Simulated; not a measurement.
Results of a calculation; reference values are marked as such.
All-electron atom: Cm LXXII in [Ar] 3d7 (the NIST ground configuration). Code: a radial shooting solver on a logarithmic mesh with Libxc functionals. Model: Dirac Kohn-Sham, BP86, spin-unpolarised, spherical densities, finite nucleus; open shells fill j = l - 1/2 first; Fermi nuclear charge, rms radius 5.8153 fm.

Unscreened Slater integrals over Kohn-Sham orbitals (hartree). Large and small components are both included. Empty in this configuration: 4s1/2.

integral           value
F0(3d5/2,3d5/2)   7.1503
F2(3d5/2,3d5/2)   3.6995
F4(3d5/2,3d5/2)   2.3940
F0(3d5/2,3d3/2)   7.2923
F2(3d5/2,3d3/2)   3.7396
G2(3d5/2,3d3/2)   3.6106
G4(3d5/2,3d3/2)   2.3345
F0(3d5/2,3p3/2)   6.6270
F2(3d5/2,3p3/2)   3.1535
G1(3d5/2,3p3/2)   3.2719
G3(3d5/2,3p3/2)   2.2100
F0(3d5/2,3p1/2)   7.1128
G3(3d5/2,3p1/2)   2.5607
F0(3d5/2,4s1/2)   4.2785
G2(3d5/2,4s1/2)  0.43157
F0(3d3/2,3d3/2)   7.4471
F2(3d3/2,3d3/2)   3.7949
F0(3d3/2,3p3/2)   6.7391
F2(3d3/2,3p3/2)   3.1332
G1(3d3/2,3p3/2)   3.1597
G3(3d3/2,3p3/2)   2.1325
F0(3d3/2,3p1/2)   7.2559
G1(3d3/2,3p1/2)   3.9992
F0(3d3/2,4s1/2)   4.3148
G2(3d3/2,4s1/2)  0.42276
F0(3p3/2,3p3/2)   6.3326
F2(3p3/2,3p3/2)   3.1254
F0(3p3/2,3p1/2)   6.7222
G2(3p3/2,3p1/2)   3.0581
F0(3p3/2,4s1/2)   4.1873
G1(3p3/2,4s1/2)  0.45640
F0(3p1/2,3p1/2)   7.2350
F0(3p1/2,4s1/2)   4.3093
G1(3p1/2,4s1/2)  0.45494
F0(4s1/2,4s1/2)   3.4486

Timing: the run behind this took 0.1 s (wall time) on one thread (processor not recorded).
